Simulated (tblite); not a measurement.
Species: C4H8ClPSi.
Atom-mapped SMILES: `[PH2:1][SiH2:2][C@H:3]1[CH:4]=[C:5]([Cl:6])[CH2:7]1` (hydrogens: H8, H9 on P1; H10, H11 on Si2; H12 on C3; H13 on C4; H14, H15 on C7)

Computed geometry: GFN2-xTB, gas phase.

What internal coordinates does the optimisation give?

```csv
bond,length (Å),order
P1–Si2,2.239,single
Si2–C3,1.904,single
C3–C4,1.507,single
C4=C5,1.330,double
C5–Cl6,1.710,single
C5–C7,1.499,single
C3–C7,1.553,single
"P1–H8, P1–H9",1.383,single
Si2–H10,1.468,single
Si2–H11,1.467,single
C3–H12,1.091,single
C4–H13,1.073,single
C7–H14,1.088,single
C7–H15,1.088,single
```

Bonds in one row agree within 0.01 Å and their mean is given. Orders are formal, as drawn. A selection of angles:
```csv
angle,degrees
Si2–P1–H8,95.4
H8–P1–H9,92.5
P1–Si2–C3,106.2
P1–Si2–H10,114.7
P1–Si2–H11,108.3
C3–Si2–H10,109.1
C3–Si2–H11,109.3
H10–Si2–H11,109.2
Si2–C3–C4,115.3
Si2–C3–C7,115.7
Si2–C3–H12,111.0
C4–C3–C7,86.5
C4–C3–H12,113.2
C7–C3–H12,113.2
C3–C4–C5,93.0
C3–C4–H13,132.2
C5–C4–H13,134.8
C4–C5–Cl6,134.7
C4–C5–C7,95.5
Cl6–C5–C7,129.8
C5–C7–H14,115.5
C5–C7–H15,115.0
C3–C7–C5,85.0
C3–C7–H14,115.6
C3–C7–H15,114.9
H14–C7–H15,109.3
```

Torsions: P1–Si2–C3–C4 73° (synclinal); Si2–C3–C4–C5 116° (anticlinal); C3–C4–C5–Cl6 -178° (antiperiplanar); C4–C5–C7–C3 -1° (synperiplanar); Si2–C3–C7–C5 -115° (anticlinal).

The C–C distances run from 1.330 Å (C4=C5, drawn double) to 1.553 Å (C3–C7, drawn single), a spread of 0.223 Å. The 4-membered ring C3–C4–C5–C7 has internal angles of 85.0° to 95.5°; it is planar, 0.01 Å rms from its mean plane, widest ring torsion 1°. Si2 (SiH2 silicon) is distorted tetrahedral (angles from 106.2° to 114.7°). P1 (three-coordinate phosphorus) is pyramidal (angles 95.4°, 95.1° and 92.5°, sum 283.0°, 0.83 Å off the plane of its three neighbours).

Point group: C1 (no symmetry element, even within 0.4 Å). Its GFN2-xTB frequencies are all real (lowest 24 cm⁻¹). The numbers are those of one conformer (H–P1–Si2–C3 -79° and -172°, P1–Si2–C3–C4 73°). 3 starts were optimised and ended at 0.00, 0.04 and 1.57 kcal/mol (GFN2-xTB); the lowest of these is shown.

Wall-clock times with 15 atoms in the input: GFN2-xTB geometry optimisation, 0.38 s; GFN2-xTB harmonic vibrations run, 0.65 s. They ran on one thread of Arm Neoverse V1. This isn't a like-for-like benchmark. The hosts were shared with other jobs, which can slow a run.
